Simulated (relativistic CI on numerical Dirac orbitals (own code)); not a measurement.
Radial Dirac CI calculation of I³⁺.

Command:

```sh
python run_levels.py task.json out
```

Input:

```
atom I  Z=53  charge=3  electrons=50
nucleus A=127  rms_radius_fm=4.7500
hamiltonian dirac-coulomb  breit=on  qed=on  c_scale=1
orbitals kli  potential=per-configuration
slater_scale 1
correlation none
mixing on
grid step=0.0125 r_max=75.45
scf mixing=0.4 start=green max_iterations=150 tolerance=2e-08 node_fill=0.05
configurations
  [Kr] 4d10 5s2 5p2
  [Kr] 4d10 5s 5p3
end
```

Output:

```
SCF 1: [Kr] 4d10 5s2 5p2
 iter      energy (Ha)   residual   last orbital (Ha)
    1     -7094.261270   2.26e+00     -2.10265
    2     -7111.318347   8.15e-01     -1.59883
    3     -7113.562024   1.45e-01     -1.41354
    4     -7113.633841   7.18e-02     -1.42979
    5     -7113.646622   1.74e-02     -1.41537
    6     -7113.645893   4.10e-03     -1.40850
    7     -7113.646301   3.58e-04     -1.41011
    8     -7113.646284   1.16e-04     -1.41019
    9     -7113.646276   6.78e-06     -1.41014
   10     -7113.646276   9.80e-07     -1.41014
   11     -7113.646276   6.65e-09     -1.41014
SCF 2: [Kr] 4d10 5s 5p3
 iter      energy (Ha)   residual   last orbital (Ha)
    1     -7093.901055   2.25e+00     -2.10265
    2     -7110.876134   8.14e-01     -1.59144
    3     -7113.110925   1.46e-01     -1.40439
    4     -7113.182062   6.93e-02     -1.42228
    5     -7113.193938   1.68e-02     -1.40778
    6     -7113.193287   4.02e-03     -1.40090
    7     -7113.193663   3.73e-04     -1.40256
    8     -7113.193642   9.37e-05     -1.40262
    9     -7113.193637   6.69e-06     -1.40258
   10     -7113.193637   7.06e-07     -1.40258
   11     -7113.193637   1.24e-08     -1.40258
orbital energies (Ha): 4s -7.9701  4p1/2 -6.3021  4p3/2 -5.9050  4d3/2 -3.2224  4d5/2 -3.1600  5s -1.8647  5p1/2 -1.4610  5p3/2 -1.4101
configuration averages (Ha): Dirac-Coulomb, Breit, QED
  5s2 5p2                      -7113.646276    5.406625    3.605457
  5s 5p3                       -7113.193637    5.406688    3.604266
levels: no., configuration, term, J, E (cm-1), weight
   1 5s2 5p2                3P   0                0.0  0.94
   2 5s2 5p2                3P   1             6326.6  1.00
   3 5s2 5p2                3P   2            11253.1  0.81
   4 5s2 5p2                1D   2            24631.8  0.81
   5 5s2 5p2                1S   0            42850.9  0.94
   6 5s 5p3                 5S*  2            62932.3  0.98
   7 5s 5p3                 3D*  1           101248.2  0.89
   8 5s 5p3                 3D*  2           101442.9  0.86
   9 5s 5p3                 3D*  3           104480.4  1.00
  10 5s 5p3                 3P*  0           115742.3  1.00
  11 5s 5p3                 3P*  1           117099.6  0.89
  12 5s 5p3                 3P*  2           119130.4  0.82
  13 5s 5p3                 1D*  2           149157.8  0.97
  14 5s 5p3                 3S*  1           149648.0  0.78
lowest total energy -7104.707477 Ha
end: converged
```

Against the reference input this run has: end of the grid at 75.45 bohr. The reference run ends at -7104.707477 Ha with Breit and QED terms. The change (end of the grid at 75.45 bohr) leaves the energy and the levels as they were.

With so few configurations and no correlation, terms lie too far apart (by 10 to 50 % or more near neutrality), their order can be wrong, and levels of other configurations are missing.
